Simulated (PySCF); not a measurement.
**Telling isomers of C$_{5}$H$_{13}$ClOSi$_{2}$ apart by NMR**

In vacuum, relativity neglected, single conformer, one averaged value for each set of equivalent atoms. Shielding tensors at PBE0/pcSseg-1 (GIAO); structure optimised with GFN2-xTB; PySCF.

Referencing at the same level of theory: $^{1}$H, $^{13}$C against TMS. Where no couplings were computed, multiplicities follow the n + 1 count of equivalent neighbours, and m marks all less simple cases (inequivalent or close neighbours, rings, F or P nearby). Shifts are as computed. Against solution values, carbons near 30 ppm lie about +3 ppm off and those near 130 ppm about +5 ppm; carbons on Cl a further +6 ppm. Of 1309 compounds with measured shifts, 239 miss one by over three times the rms of a fit or turn the order of signals round; such compounds aren't used in these exercises. Carbons bonded to Cl come out too deshielded.

(1) Tabulate the signals of `C=C(Cl)[SiH2]O[SiH2]C(C)C`, `C=C(Cl)[SiH2]OC[SiH](C)C` and their relative energies.

(2) What is the quickest way to tell C=C(Cl)[SiH2]O[SiH2]C(C)C from C=C(Cl)[SiH2]OC[SiH](C)C?

Answers

(1) 
```tsv
SMILES	carbon types	δC	δH	E rel. (kcal/mol)
C=C(Cl)[SiH2]O[SiH2]C(C)C	1×C 1×CH 1×CH2 2×CH3	157.2, 135.1, 20.5, 20.0	6.35 (br s, 1H), 6.00 (br s, 1H), 5.20 (s, 2H), 5.18 (d, 2H), 1.21 (d, 6H), 0.67 (m, 1H)	0.0
C=C(Cl)[SiH2]OC[SiH](C)C	1×C 2×CH2 2×CH3	149.3, 135.9, 57.1, -5.7	6.49 (m, 1H), 6.36 (m, 1H), 4.84 (s, 2H), 4.42 (m, 1H), 3.74 (d, 2H), 0.27 (d, 6H)	23.9
```

Energies are electronic energies at PBE0/pcSseg-1 on these geometries, without zero-point or thermal terms, each for the one conformer computed, which needn't be the lowest.

(2) Both give the same number of carbon signals, but DEPT or the intensities differ. The first has an sp3 CH bonded to Si at 20.5 ppm, the second an sp3 CH2 bonded to O and Si at 57.1 ppm. Their most deshielded carbons lie at 157.2 and 149.3 ppm.

Cost: of two timed runs behind this (PBE0/pcSseg-1 NMR shielding; inputs of 22 atoms), the shorter took 1.9 min of wall time and the longer 2.3 min, on one thread of Intel Xeon at 2.7 GHz. The hosts were shared with other jobs.
